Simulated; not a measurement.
Reactions of C4H12Ge, SMILES `[CH3][Ge]([CH3])([CH3])[CH3]`.

Calculated with an electronic-structure code (gas phase, PBE0-D4/def2-TZVP geometries, no zero-point term in ΔE). CCSD(T)/CBS is the MP2 limit (def2-TZVPP, def2-QZVPP) plus CCSD(T) − MP2 in def2-TZVPP, frozen cores. This one scheme is used for every species. Double bonds are as drawn, so ΔE can hold a change between cis and trans. Functionals use def2-TZVPP. Triplets are unrestricted, without spin–orbit coupling. For Br, Ge outer-core shells are correlated without core-valence functions, which leaves a few kJ/mol of doubt a bond. Scalar relativity is left out up to krypton. One conformer a species, not always the lowest.

```
                                                                                                   reaction  MP2/CBS(def2) (eV)  r2SCAN-D4 (eV)  PBE-D4 (eV)  CCSD(T)/CBS(def2) (eV)
                                       `[CH3][Ge]([CH3])([CH3])[CH3]` + H₂ → `[CH3][GeH]([CH3])[CH3]` + CH₄               -0.29           -0.38        -0.37                   -0.35
                              `[CH3][Ge]([CH3])([CH3])[CH3]` → `[CH3][GeH]([CH3])[CH3]` + `[CH2]` (triplet)                5.03            4.61         4.89                    4.86
        `[CH3][Ge]([CH3])([CH3])[CH3]` + `[OH][AlH][Cl]` → `[CH3][Ge]([CH3])([CH3])[Cl]` + `[CH3][AlH][OH]`                0.65            0.59         0.54                    0.64
`[CH3][Ge]([CH3])([CH3])[CH3]` + `N#[C][Al]([F])[F]` → `[CH3][Ge]([CH3])([CH3])[C]#N` + `[CH3][Al]([F])[F]`               -0.07           -0.12        -0.15                   -0.08
                             `[CH3][Ge]([CH3])([CH3])[CH3]` + `BCBO` → `[CH3][GeH]([CH3])[CH3]` + `BCB(C)O`               -0.15           -0.24        -0.23                   -0.17
              `[CH3][Ge]([CH3])([CH3])[CH3]` + `B/C(C)=C/Cl` → `[CH3][Ge]([CH3])([CH3])[Cl]` + `B/C(C)=C/C`               -1.22           -1.20        -1.13                   -1.22
                         `[CH3][Ge]([CH3])([CH3])[CH3]` + `CB(N)Cl` → `CNB(C)Cl` + `[CH3][GeH]([CH3])[CH3]`                0.73            0.67         0.62                    0.68
                                    `[CH3][Ge]([CH3])([CH3])[CH3]` + HBr → `CBr` + `[CH3][GeH]([CH3])[CH3]`                0.54            0.49         0.46                    0.51
                `[CH3][Ge]([CH3])([CH3])[CH3]` + `C/C(Br)=C\F` → `[CH3][Ge]([CH3])([CH3])[Br]` + `CC(C)=CF`               -1.47           -1.48        -1.41                   -1.47
            `[CH3][Ge]([CH3])([CH3])[CH3]` + `N#C[SiH]1CS1` → `[CH3][Ge]([CH3])([CH3])[C]#N` + `C[SiH]1CS1`               -0.29           -0.29        -0.28                   -0.30
```

Largest T1 diagnostic: 0.014, for `N#[C][Al]([F])[F]`.

Wall times of runs on species here (2 to 17 atoms): PBE-D4/def2-TZVPP single point (24 runs), 0.1 to 8.6 s each on 2 to 4 threads, plus one NVIDIA H100 GPU for 3 of the runs; r2SCAN-D4/def2-TZVPP single point (24 runs), 0.2 to 14 s each on 2 to 4 threads, plus one NVIDIA H100 GPU for 3 of the runs; MP2/def2-QZVPP single point (18 runs), 8 to 40 s each on 2 to 4 threads, plus one NVIDIA H100 GPU for 4 of the runs; PBE0-D4/def2-TZVP vibrational analysis (20 runs), 0.15 s to 6 min each on 2 to 4 threads, plus one NVIDIA H100 GPU for 3 of the runs. They ran on various AMD EPYC, Arm Neoverse and Intel Xeon processors (where recorded). Some hosts and some GPUs were shared with other jobs. The program was a development build.
